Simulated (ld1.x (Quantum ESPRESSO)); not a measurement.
**Scattering properties, TM potential for Pu**

```json
{
  "Element": "Pu",
  "Generator": "ld1.x (Quantum ESPRESSO) 7.5",
  "Type": "norm-conserving Troullier–Martins (Kleinman–Bylander form)",
  "Functional": "BLYP",
  "Relativity": "fully relativistic",
  "Frozen core": "[Xe] 4f14",
  "Valence charge": "26",
  "Reference configuration": "5d10 5f6 6s2 6p6 6d0 7s0 7p0 (charge +2)",
  "Partial waves": "6p (bound): rc 2.65 bohr; 5d (bound): rc 1.40 bohr; 5f (bound): rc 0.95 bohr; 6s (bound): rc 1.60 bohr",
  "Local potential": "the s channel",
  "Core correction": "Bessel-smoothed model core inside 0.70 bohr"
}
```

Open shells are filled in proportion to 2j + 1 (rel_dist='average').

The phase is arctan(r·u′/u) with u = r·R(r), unwrapped; energies in Ry, scanned from -11 to 5 Ry. A pole is an energy at which the radial function vanishes at the test radius. The pseudo phase is shifted by a multiple of π to meet the all-electron one at the reference energy, and phase errors are pseudo minus all-electron; the curves can meet again beyond the range given. Levels narrower than the energy grid can be missing from the lists of poles.

```tsv
channel	radius (bohr)	reference energy (Ry)	poles, all-electron	poles, pseudo	unbroken range about the reference energy with phases within 0.05 rad	phase error 1 Ry above the reference energy (rad)
s	2.90	-4.56	-4.48, 1.99	-4.48, 1.74	below -1.2	-0.000
p1/2	2.90	-3.17	-3.00, 3.16	-3.00, 2.99	below -0.6	-0.002
p3/2	2.90	-2.44	-2.08, 4.28	-2.08, 3.38	below -0.2	-0.004
d3/2	2.90	-9.12	0.10	0.41	below -1.6	+0.000
d5/2	2.90	-8.43	0.27	0.53	below -1.5	+0.000
f5/2	2.90	-1.14	-1.02, 3.43	-1.02, 3.54	below 1.0	+0.002
f7/2	2.90	-1.06	-0.93, 3.50	-0.93, 3.61	the whole range	+0.002
```

An occupied level of the Bessel-basis test differs from the generator's by 1.45 Ry, so cutoffs and ghosts were not judged.

Phases in the f5/2 channel:

| E (Ry) | all-electron | pseudo |
| --- | --- | --- |
| -11.00 | 1.465 | 1.465 |
| -10.76 | 1.463 | 1.464 |
| -10.52 | 1.462 | 1.462 |
| -10.28 | 1.461 | 1.461 |
| -10.04 | 1.460 | 1.460 |
| -9.80 | 1.458 | 1.458 |
| -9.56 | 1.457 | 1.457 |
| -9.32 | 1.455 | 1.455 |
| -9.08 | 1.454 | 1.454 |
| -8.84 | 1.452 | 1.452 |
| -8.60 | 1.450 | 1.450 |
| -8.36 | 1.448 | 1.448 |
| -8.12 | 1.446 | 1.446 |
| -7.88 | 1.444 | 1.444 |
| -7.64 | 1.442 | 1.442 |
| -7.40 | 1.440 | 1.440 |
| -7.16 | 1.438 | 1.438 |
| -6.92 | 1.435 | 1.435 |
| -6.68 | 1.433 | 1.433 |
| -6.44 | 1.430 | 1.430 |
| -6.20 | 1.427 | 1.427 |
| -5.96 | 1.424 | 1.424 |
| -5.72 | 1.421 | 1.421 |
| -5.48 | 1.417 | 1.417 |
| -5.24 | 1.413 | 1.413 |
| -5.00 | 1.409 | 1.409 |
| -4.76 | 1.405 | 1.405 |
| -4.52 | 1.400 | 1.400 |
| -4.28 | 1.395 | 1.395 |
| -4.04 | 1.389 | 1.389 |
| -3.80 | 1.383 | 1.383 |
| -3.56 | 1.375 | 1.375 |
| -3.32 | 1.367 | 1.367 |
| -3.08 | 1.357 | 1.357 |
| -2.84 | 1.346 | 1.346 |
| -2.60 | 1.333 | 1.333 |
| -2.36 | 1.316 | 1.316 |
| -2.12 | 1.294 | 1.294 |
| -1.88 | 1.261 | 1.261 |
| -1.64 | 1.203 | 1.204 |
| -1.40 | 1.037 | 1.038 |
| -1.16 | -0.988 | -0.978 |
| -0.92 | -1.682 | -1.681 |
| -0.68 | -1.796 | -1.795 |
| -0.44 | -1.866 | -1.864 |
| -0.20 | -1.934 | -1.932 |
| 0.04 | -2.017 | -2.014 |
| 0.28 | -2.138 | -2.131 |
| 0.52 | -2.334 | -2.320 |
| 0.76 | -2.688 | -2.658 |
| 1.00 | -3.268 | -3.217 |
| 1.24 | -3.830 | -3.786 |
| 1.48 | -4.163 | -4.135 |
| 1.72 | -4.347 | -4.327 |
| 1.96 | -4.458 | -4.443 |
| 2.20 | -4.531 | -4.519 |
| 2.44 | -4.585 | -4.574 |
| 2.68 | -4.625 | -4.615 |
| 2.92 | -4.658 | -4.648 |
| 3.16 | -4.686 | -4.676 |
| 3.40 | -4.710 | -4.700 |
| 3.64 | -4.732 | -4.721 |
| 3.88 | -4.753 | -4.741 |
| 4.12 | -4.774 | -4.761 |
| 4.36 | -4.796 | -4.780 |
| 4.60 | -4.819 | -4.800 |
| 4.84 | -4.845 | -4.821 |

Cost: the calculation behind this took 4.6 s (wall time) on one thread (processor not recorded).
